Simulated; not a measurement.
`C[Si](O)(O)O` + `BN` → `O[SiH](O)O` + `BNC`  (redistribution)

Gas-phase electronic energies from the program, PBE0-D4/def2-TZVP geometries. CBS: MP2 limit from def2 TZ/QZ plus the TZ coupled-cluster correction, frozen cores. This one scheme is used for every species. One conformer a species, not always the lowest.

`C[Si](O)(O)O`:

Cartesian coordinates in Å:
```
C -0.033 1.405 -0.468
Si 0.078 -0.323 0.175
O 1.581 -0.962 0.041
O -0.872 -1.370 -0.670
O -0.332 -0.232 1.757
H 0.191 1.438 -1.536
H -1.032 1.821 -0.313
H 0.679 2.050 0.052
H 1.693 -1.632 -0.634
H -1.813 -1.195 -0.702
H -0.140 -1.000 2.299
```

`BN`:

Z-matrix (Å, degrees):
```
B
N 1 1.385
H 1 1.197 2 119.0
H 1 1.197 2 119.0 3 -180.0
H 2 1.006 1 123.2 3 -0.0
H 2 1.006 1 123.2 3 180.0
```

`O[SiH](O)O`:

Cartesian coordinates in Å:
```
O -0.319 1.564 0.383
Si -0.013 0.125 -0.320
O -0.850 -1.134 0.320
O 1.559 -0.255 -0.093
H 0.031 1.711 1.263
H -0.374 0.322 -1.737
H -1.801 -1.146 0.203
H 1.768 -1.187 -0.019
```

`BNC`:

```xyz
9

B     0.146    0.911   -1.064
N     0.503    0.149    0.033
C    -0.347   -0.751    0.779
H    -0.979    0.848   -1.473
H     0.973    1.611   -1.574
H     1.448    0.199    0.380
H    -1.343   -0.744    0.338
H     0.033   -1.776    0.754
H    -0.433   -0.446    1.827
```

```csv
level,ΔE (kJ/mol)
SCS-MP2/def2-TZVPP,77.0
MP2/CBS(def2),84.1
```

Problem. What does CCSD(T)/CBS give? (An estimate is asked.)

Solution. Computed: +81.2 kJ/mol. The listed levels differ from it by -4.2, 2.9 kJ/mol.

Largest T1 diagnostic among the species: 0.012.

Leaving LDA and LC-ωPBE aside and taking each functional with its dispersion term where it has one, the values, not all of them listed here, spread over 8.8 kJ/mol, from BLYP-D4 to B97M-V. The D4 term adds +3.6 kJ/mol with B3LYP and +2.1 kJ/mol with PBE0; it sums over pairs of atoms, weighted by their polarisabilities, and B3LYP, whose exchange is more repulsive, gets the larger term.

B3LYP here is the variant with VWN-RPA as its local correlation; programs differ in this.

CCSD(T)/CBS has its own doubt, a few kJ/mol and more with outer-core shells, so smaller differences from it don't rank the levels.

Wall-clock times of runs on species here (6 to 11 atoms): LC-wPBE/def2-TZVPP single point, 0.85 s on 4 threads; BLYP-D4/def2-TZVPP single point (4 runs), 0.6 to 1.8 s each on 2 to 4 threads; PBE0-D4/def2-TZVPP single point (4 runs), 0.65 to 2.9 s each on 2 to 4 threads; PBE0-D4/def2-TZVP relaxation (4 runs), 3.3 to 28 s each on 2 to 4 threads; CCSD(T)/def2-TZVPP single point (4 runs), 2.1 to 60 s each on 2 to 4 threads; PBE0-D4/def2-TZVP vibrational analysis (4 runs), 9 to 90 s each on 2 to 4 threads. The processor was Arm Neoverse V2 (where recorded). Some hosts were shared with other jobs. The program was a development build.
